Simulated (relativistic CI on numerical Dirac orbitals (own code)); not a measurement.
## Radial parameters of Ts⁴³⁺

Computed by Dirac-Coulomb-Breit CI, orbitals from a KLI potential per configuration, model QED (radiative potential, 1s self-energy scaled to tabulated hydrogen-like ionisation energies up to Z = 110 and extrapolated), unscaled Slater integrals (own radial code, finite nucleus).

Slater integrals F^k, G^k are unscaled and averaged over j, outside the closed core [Kr] 4d10 4f14; ζ comes from projecting the Hamiltonian with its Breit term on Σ l·s of the shell.

- 5s2.5p6.5d6: F^2(5d,5d) = 211890, F^4(5d,5d) = 146960, ζ(5d) = 164970 cm⁻¹; <r>(5d) = 0.4856, <r^2>(5d) = 0.2657 (bohr units).
- 5s2.5p6.5d5.5f: F^2(5d,5d) = 211890, F^4(5d,5d) = 146960, ζ(5d) = 165200, F^2(5d,5f) = 205230, F^4(5d,5f) = 140940, G^1(5d,5f) = 250900, G^3(5d,5f) = 163030, G^5(5d,5f) = 120090, ζ(5f) = 31913 cm⁻¹; <r>(5d) = 0.4855, <r^2>(5d) = 0.2656, <r>(5f) = 0.5031, <r^2>(5f) = 0.2872 (bohr units).
- 5s2.5p5.5d7: ζ(5p) = 1.806e+06, F^2(5d,5d) = 211960, F^4(5d,5d) = 147010, F^2(5p,5d) = 217180, G^1(5p,5d) = 261800, G^3(5p,5d) = 168110, ζ(5d) = 165630 cm⁻¹; <r>(5p) = 0.4456, <r^2>(5p) = 0.2237, <r>(5d) = 0.4853, <r^2>(5d) = 0.2654 (bohr units).

Task: Give the Racah parameters of the d shell in 5s2.5p6.5d6.

Result: B = F²/49 − 5F⁴/441 = 2658 cm⁻¹ and C = 35F⁴/441 = 11664 cm⁻¹.

Averages of the first 10 configurations, taken without configuration mixing, which lowers the lowest level and can move excited configurations by several eV; other configurations of the list can lie among them:

```json
{"Configuration": "5s2.5p6.5d6", "Parity": "even", "States": "210", "Average energy above the lowest level (eV)": "85.9"}
{"Configuration": "5s2.5p6.5d5.5f", "Parity": "odd", "States": "3528", "Average energy above the lowest level (eV)": "347.0"}
{"Configuration": "5s2.5p5.5d7", "Parity": "odd", "States": "720", "Average energy above the lowest level (eV)": "424.0"}
{"Configuration": "5s2.5p4.5d8", "Parity": "even", "States": "675", "Average energy above the lowest level (eV)": "765.2"}
{"Configuration": "5s2.5p6.5d5.5g", "Parity": "even", "States": "4536", "Average energy above the lowest level (eV)": "591.5"}
{"Configuration": "5s2.5p6.5d5.6s", "Parity": "even", "States": "504", "Average energy above the lowest level (eV)": "411.0"}
{"Configuration": "5s.5p6.5d7", "Parity": "even", "States": "240", "Average energy above the lowest level (eV)": "778.9"}
{"Configuration": "5s2.5p6.5d4.5f.6s", "Parity": "odd", "States": "5880", "Average energy above the lowest level (eV)": "673.4"}
{"Configuration": "5s2.5p6.5d4.6s2", "Parity": "even", "States": "210", "Average energy above the lowest level (eV)": "740.6"}
{"Configuration": "5s2.5p6.5d5.6p", "Parity": "odd", "States": "1512", "Average energy above the lowest level (eV)": "570.6"}
```

Run time: the run behind this needed 3.8 s of wall time on one thread (processor not recorded).
